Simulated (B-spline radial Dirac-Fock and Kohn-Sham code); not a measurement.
EELS cross sections of the Fm P2 edge

System: atomic fermium, configuration [Rn] 5f12 7s2. These are calculated numbers from a radial finite-basis atomic code; the model is the first Born approximation with generalised oscillator strengths from a Dirac-Hartree-Slater potential (longitudinal and transverse terms; continuum final states only, so no white lines or fine structure). The edge is taken at 40.70 eV (orbital energy of the model).

Input file task.json (cfg lists n, l and occupation; rrms is the nuclear radius in fm):

```json
{"items": [{
  "Z": 100,
  "q": 0,
  "cfg": [[1, 0, 2], [2, 0, 2], [2, 1, 6], [3, 0, 2], [3, 1, 6], [3, 2, 10], [4, 0, 2], [4, 1, 6], [4, 2, 10], [4, 3, 14], [5, 0, 2], [5, 1, 6], [5, 2, 10], [5, 3, 12], [6, 0, 2], [6, 1, 6], [7, 0, 2]],
  "A": 257,
  "rrms": 5.8852,
  "do": "eels",
  "beams": [[60, 10], [60, 20], [80, 5], [80, 10], [80, 50], [100, 100], [120, 5], [120, 20], [200, 5], [200, 10], [200, 20], [300, 10], [300, 20], [300, 50]]
}]}
```

Run with: `python xray2_run.py task.json out`

Generalised oscillator strength df/dE of the whole subshell in 10⁻³ per eV, against momentum transfer:

```csv
q (1/a₀),1 eV above,6 eV above,80 eV above,200 eV above
0.0400,107,57.7,2.99,0.398
0.0695,106,57.7,3.01,0.399
0.121,106,57.6,3.05,0.402
0.210,104,57.3,3.19,0.413
0.365,98.7,56.2,3.59,0.445
0.634,83.6,51.6,4.81,0.552
1.10,48.6,34.7,8.44,0.946
1.91,11.6,9.37,15.4,2.65
3.33,0.914,0.872,6.89,7.30
5.78,0.0104,0.0131,0.149,0.735
10.0,0.00120,0.00122,0.00604,0.0195
17.5,3.31e-05,3.39e-05,0.000117,0.000337
30.3,5.27e-07,9.87e-07,7.36e-06,1.62e-05
```

As q goes to zero the values tend to the optical oscillator strength. At 200 eV above the edge the largest value on this grid is at q = 3.33 per a₀; a free electron at rest would take up the loss of 241 eV at q = 4.21 per a₀, where the Bethe ridge forms once the loss is well above the edge energy.
